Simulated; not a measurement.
Born–Oppenheimer molecular dynamics of ClH₅N₂Si (9 atoms, charge 0, multiplicity 1). It starts from a relaxed structure.

Method: RKS PBE0-D4/def2-SVP.

```yaml
ensemble: NVT, Langevin thermostat
time_step: 0.5 fs
steps_asked: 300
set_temperature: 300 K
friction: 0.005 /fs
masses: H 3.016 u
seed: 348120
```

Frames 0.5 fs apart, positions in Å, forces in eV/Å.

Velocities at 135 fs (Å/ps):

```
Si 5.58 0.38 -3.59
Cl -0.44 3.60 1.93
N 5.08 1.48 4.88
H 7.04 2.29 -1.67
H 12.13 -3.23 -3.61
H -2.27 -1.95 9.06
N 8.43 7.55 -6.94
H -5.59 0.41 -5.30
H -0.15 -5.88 4.59
```

```xyz
9
Properties=species:S:1:pos:R:3:forces:R:3 time_fs=135 energy_less_start_eV=0.109 T=283
Si 0.396 0.066 -0.176 -0.31 0.55 0.41
Cl -0.087 0.130 1.880 0.12 0.05 -0.36
N 2.059 -0.058 -0.550 0.18 0.83 0.24
H 2.531 -0.933 -0.452 0.26 -0.77 0.13
H 2.665 0.688 -0.193 -0.27 -0.21 -0.35
H -0.003 1.394 -0.765 -0.03 -0.20 0.30
N -0.443 -1.311 -0.732 -0.37 -0.17 1.22
H -1.281 -1.666 -0.253 0.65 0.33 -0.39
H -0.466 -1.426 -1.715 -0.22 -0.40 -1.21
9
Properties=species:S:1:pos:R:3:forces:R:3 time_fs=135.5 energy_less_start_eV=0.118 T=284
Si 0.399 0.066 -0.178 -0.31 0.60 0.50
Cl -0.087 0.131 1.881 0.13 0.03 -0.40
N 2.061 -0.057 -0.548 0.20 0.75 0.21
H 2.535 -0.932 -0.453 0.24 -0.76 0.12
H 2.671 0.686 -0.195 -0.25 -0.15 -0.32
H -0.005 1.393 -0.761 -0.02 -0.17 0.28
N -0.438 -1.307 -0.736 -0.67 -0.34 1.53
H -1.284 -1.666 -0.256 0.89 0.44 -0.48
H -0.466 -1.428 -1.714 -0.20 -0.41 -1.44
9
Properties=species:S:1:pos:R:3:forces:R:3 time_fs=136 energy_less_start_eV=0.126 T=261
Si 0.402 0.066 -0.180 -0.32 0.65 0.61
Cl -0.088 0.133 1.882 0.14 0.02 -0.45
N 2.064 -0.056 -0.545 0.23 0.62 0.17
H 2.538 -0.932 -0.454 0.20 -0.72 0.11
H 2.677 0.684 -0.197 -0.22 -0.07 -0.28
H -0.006 1.392 -0.756 -0.02 -0.13 0.25
N -0.434 -1.304 -0.739 -0.91 -0.49 1.74
H -1.286 -1.665 -0.259 1.08 0.52 -0.55
H -0.466 -1.431 -1.713 -0.18 -0.41 -1.59
9
Properties=species:S:1:pos:R:3:forces:R:3 time_fs=136.5 energy_less_start_eV=0.132 T=254
Si 0.405 0.066 -0.182 -0.32 0.71 0.70
Cl -0.088 0.134 1.883 0.15 0.01 -0.49
N 2.067 -0.054 -0.542 0.26 0.47 0.13
H 2.542 -0.932 -0.455 0.15 -0.66 0.10
H 2.683 0.682 -0.199 -0.18 0.01 -0.24
H -0.008 1.391 -0.750 -0.01 -0.09 0.22
N -0.431 -1.300 -0.742 -1.10 -0.63 1.82
H -1.287 -1.663 -0.262 1.22 0.59 -0.60
H -0.466 -1.433 -1.714 -0.15 -0.41 -1.64
9
Properties=species:S:1:pos:R:3:forces:R:3 time_fs=137 energy_less_start_eV=0.135 T=256
Si 0.408 0.066 -0.183 -0.33 0.75 0.80
Cl -0.088 0.136 1.884 0.16 0.00 -0.52
N 2.069 -0.053 -0.539 0.28 0.30 0.09
H 2.546 -0.933 -0.456 0.09 -0.57 0.08
H 2.688 0.680 -0.201 -0.13 0.10 -0.20
H -0.009 1.390 -0.745 -0.01 -0.06 0.19
N -0.427 -1.297 -0.744 -1.26 -0.76 1.79
H -1.287 -1.661 -0.265 1.32 0.63 -0.62
H -0.466 -1.436 -1.716 -0.13 -0.39 -1.61
9
Properties=species:S:1:pos:R:3:forces:R:3 time_fs=137.5 energy_less_start_eV=0.135 T=272
Si 0.411 0.067 -0.185 -0.33 0.78 0.89
Cl -0.089 0.138 1.885 0.17 -0.02 -0.56
N 2.072 -0.051 -0.537 0.30 0.11 0.04
H 2.550 -0.933 -0.457 0.03 -0.48 0.07
H 2.694 0.678 -0.203 -0.08 0.19 -0.16
H -0.011 1.388 -0.739 0.00 -0.01 0.16
N -0.424 -1.294 -0.746 -1.37 -0.88 1.67
H -1.287 -1.659 -0.268 1.38 0.66 -0.62
H -0.467 -1.440 -1.719 -0.10 -0.35 -1.49
9
Properties=species:S:1:pos:R:3:forces:R:3 time_fs=138 energy_less_start_eV=0.132 T=269
Si 0.413 0.067 -0.187 -0.32 0.80 0.98
Cl -0.089 0.139 1.886 0.18 -0.03 -0.59
N 2.075 -0.049 -0.534 0.31 -0.10 0.00
H 2.555 -0.934 -0.458 -0.04 -0.38 0.06
H 2.700 0.676 -0.206 -0.02 0.29 -0.11
H -0.014 1.387 -0.732 0.00 0.04 0.12
N -0.421 -1.291 -0.748 -1.44 -0.99 1.44
H -1.285 -1.656 -0.272 1.40 0.67 -0.60
H -0.467 -1.444 -1.723 -0.06 -0.31 -1.29
9
Properties=species:S:1:pos:R:3:forces:R:3 time_fs=138.5 energy_less_start_eV=0.127 T=277
Si 0.416 0.067 -0.188 -0.31 0.82 1.06
Cl -0.090 0.141 1.886 0.19 -0.04 -0.62
N 2.078 -0.048 -0.531 0.33 -0.32 -0.05
H 2.560 -0.935 -0.460 -0.12 -0.26 0.04
H 2.705 0.675 -0.209 0.03 0.39 -0.07
H -0.016 1.386 -0.726 0.00 0.08 0.09
N -0.418 -1.289 -0.749 -1.47 -1.08 1.15
H -1.282 -1.652 -0.275 1.37 0.66 -0.56
H -0.467 -1.448 -1.728 -0.03 -0.25 -1.04
9
Properties=species:S:1:pos:R:3:forces:R:3 time_fs=139 energy_less_start_eV=0.122 T=279
Si 0.419 0.068 -0.190 -0.29 0.83 1.14
Cl -0.090 0.143 1.887 0.20 -0.05 -0.65
N 2.081 -0.046 -0.528 0.34 -0.50 -0.08
H 2.565 -0.935 -0.461 -0.19 -0.15 0.03
H 2.711 0.674 -0.212 0.08 0.46 -0.03
H -0.017 1.385 -0.719 0.01 0.12 0.05
N -0.416 -1.286 -0.750 -1.46 -1.16 0.80
H -1.279 -1.648 -0.278 1.31 0.63 -0.51
H -0.467 -1.453 -1.734 0.01 -0.19 -0.75
9
Properties=species:S:1:pos:R:3:forces:R:3 time_fs=139.5 energy_less_start_eV=0.118 T=289
Si 0.421 0.068 -0.191 -0.26 0.84 1.21
Cl -0.091 0.144 1.888 0.20 -0.06 -0.67
N 2.085 -0.044 -0.525 0.33 -0.66 -0.12
H 2.570 -0.936 -0.463 -0.25 -0.06 0.03
H 2.717 0.673 -0.215 0.12 0.53 0.00
H -0.019 1.384 -0.713 0.01 0.17 0.02
N -0.413 -1.284 -0.751 -1.39 -1.22 0.40
H -1.274 -1.643 -0.282 1.19 0.58 -0.43
H -0.466 -1.458 -1.740 0.05 -0.12 -0.44
9
Properties=species:S:1:pos:R:3:forces:R:3 time_fs=140 energy_less_start_eV=0.114 T=272
Si 0.424 0.069 -0.192 -0.23 0.84 1.28
Cl -0.092 0.146 1.888 0.21 -0.07 -0.70
N 2.088 -0.043 -0.522 0.33 -0.78 -0.14
H 2.574 -0.937 -0.464 -0.29 0.01 0.02
H 2.723 0.673 -0.219 0.15 0.58 0.02
H -0.021 1.383 -0.706 0.01 0.22 -0.01
N -0.411 -1.282 -0.752 -1.28 -1.26 -0.04
H -1.269 -1.638 -0.286 1.03 0.51 -0.32
H -0.465 -1.462 -1.748 0.08 -0.04 -0.11
9
Properties=species:S:1:pos:R:3:forces:R:3 time_fs=140.5 energy_less_start_eV=0.112 T=262
Si 0.427 0.069 -0.193 -0.21 0.82 1.33
Cl -0.092 0.147 1.889 0.22 -0.08 -0.72
N 2.091 -0.042 -0.520 0.33 -0.85 -0.16
H 2.578 -0.937 -0.465 -0.32 0.06 0.02
H 2.729 0.674 -0.223 0.16 0.60 0.03
H -0.022 1.381 -0.699 0.01 0.27 -0.05
N -0.409 -1.280 -0.753 -1.12 -1.27 -0.48
H -1.263 -1.633 -0.291 0.82 0.42 -0.20
H -0.464 -1.467 -1.755 0.12 0.04 0.22
```

Of the whole run (150 fs, mean temperature of the second half 231 K): The mean temperature of the second half is 23 % below the set value. A run of 0.15 ps of so small a system gives no equilibrium averages.

Run time: 14 min on 1 thread of Arm Neoverse V2, with other jobs on the host, peak memory 0.17 GiB.
